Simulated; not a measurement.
**Strength of the Mg–S bond: CH4MgS2 → CH3MgS + HS**

Species: CH4MgS2 `C[S][Mg][SH]`, singlet; CH3MgS `C[S][Mg]`, doublet; HS, doublet. 

Shapes, held fixed at every level: PBE0-D4/def2-TZVP. Programs: an electronic-structure code. Electronic energies: no zero-point or thermal term.

```
               level                    kind  ΔE (kJ/mol)  less CCSD(T)/def2-TZVPP core time (sum over the molecules)
r2SCAN-D4/def2-TZVPP                meta-GGA       +344.9                     +1.5                               21 s
 B3LYP-D4/def2-TZVPP           global hybrid       +334.6                     -8.8                               17 s
  wB97M-V/def2-TZVPP  range-separated hybrid       +362.7                    +19.3                               47 s
   B2PLYP/def2-TZVPP           double hybrid       +342.5                     -0.9                               24 s
      MP2/def2-TZVPP     perturbation theory       +354.4                    +11.0                                  –
     CCSD/def2-TZVPP   coupled cluster or CI       +335.6                     -7.8                                  –
  CCSD(T)/def2-TZVPP   coupled cluster or CI       +343.4                      0.0                               18 s
```

The highest level, CCSD(T)/def2-TZVPP, gives ΔE = +343.4 kJ/mol; the levels span +334.6 to +362.7. The column of differences is taken from that level and isn't an error. No measured value is set beside it here. Open shells run unrestricted unless RO is named. Correlated rows may include outer-core shells of Mg, which these sets cover unevenly. Core time is wall time times threads, on shared x86 and Arm servers, and rough.

Time and hardware: 17 timed runs behind this (inputs of 2 to 8 atoms) took 0.86 to 57 s of wall time each (median 4.2 s), on 2 threads of AMD EPYC 7R13, plus one NVIDIA H100 GPU for 2 of the runs. Among them: B3LYP-D4/def2-TZVPP single point (3 runs, 2 to 8 atoms), 0.86 to 5 s each on 2 threads; PBE0-D4/def2-TZVP vibrational analysis (2 runs, 2 to 6 atoms), 3.9 to 57 s each on 2 threads. This isn't a like-for-like benchmark. The hosts and some GPUs were shared, and the program was a development build.
